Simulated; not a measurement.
Trend from Hf to Rn: ionisation energy by Delta-SCF between NIST ground configurations, and size. All-electron calculation, Dirac Kohn-Sham, PBE, spin-unpolarised, spherical densities, point nucleus; open shells fill j = l - 1/2 first. Program: a radial shooting solver on a logarithmic mesh with Libxc functionals.

| species | configuration | IE (eV) | NIST (eV) | kind | -e(HOMO) (eV) | outermost | <r> outermost (bohr) |
|---|---|---|---|---|---|---|---|
| Hf | [Xe] 4f14 5d2 6s2 | 6.695 | 6.825 | exp. | 2.819 (5d3/2) | 6s1/2 | 3.47 |
| Ta | [Xe] 4f14 5d3 6s2 | 8.371 | 7.550 | exp. | 3.738 (5d3/2) | 6s1/2 | 3.32 |
| W | [Xe] 4f14 5d4 6s2 | 8.766 | 7.864 | exp. | 4.646 (5d3/2) | 6s1/2 | 3.20 |
| Re | [Xe] 4f14 5d5 6s2 | 9.160 | 7.834 | exp. | 4.806 (5d5/2) | 6s1/2 | 3.09 |
| Os | [Xe] 4f14 5d6 6s2 | 9.514 | 8.438 | exp. | 5.672 (5d5/2) | 6s1/2 | 2.99 |
| Ir | [Xe] 4f14 5d7 6s2 | 9.838 | 8.967 | exp. | 6.295 (6s1/2) | 6s1/2 | 2.91 |
| Pt | [Xe] 4f14 5d9 6s1 | 9.193 | 8.959 | exp. | 5.601 (5d5/2) | 6s1/2 | 2.94 |
| Au | [Xe] 4f14 5d10 6s1 | 9.427 | 9.226 | exp. | 5.780 (6s1/2) | 6s1/2 | 2.87 |
| Hg | [Hg] | 10.701 | 10.438 | exp. | 6.829 (6s1/2) | 6s1/2 | 2.70 |
| Tl | [Hg] 6p1 | 5.948 | 6.108 | exp. | 2.839 (6p1/2) | 6p1/2 | 3.47 |
| Pb | [Hg] 6p2 | 7.365 | 7.417 | exp. | 3.992 (6p1/2) | 6p1/2 | 3.09 |
| Bi | [Hg] 6p3 | 6.919 | 7.286 | exp. | 3.709 (6p3/2) | 6p3/2 | 3.26 |
| Po | [Hg] 6p4 | 8.205 | 8.418 | exp. | 4.749 (6p3/2) | 6p3/2 | 2.98 |
| At | [Hg] 6p5 | 9.457 | 9.318 | exp. | 5.771 (6p3/2) | 6p3/2 | 2.77 |
| Rn | [Rn] | 10.692 | 10.749 | exp. | 6.788 (6p3/2) | 6p3/2 | 2.60 |

Reference values: NIST Atomic Spectra Database (exp. = measured, semi-emp. = semi-empirical, theory = theoretical value adopted there). Spin polarisation and multiplet splitting are left out, so open shells lie too high by an amount that depends on their filling.

Beside tabulated values, note that spin-unpolarised runs miss the spin-polarisation part of the exchange energy of open shells.

Cost: 30 timed runs behind this took 0.23 to 0.29 s of wall time each (median 0.26 s), on one thread (processor not recorded).
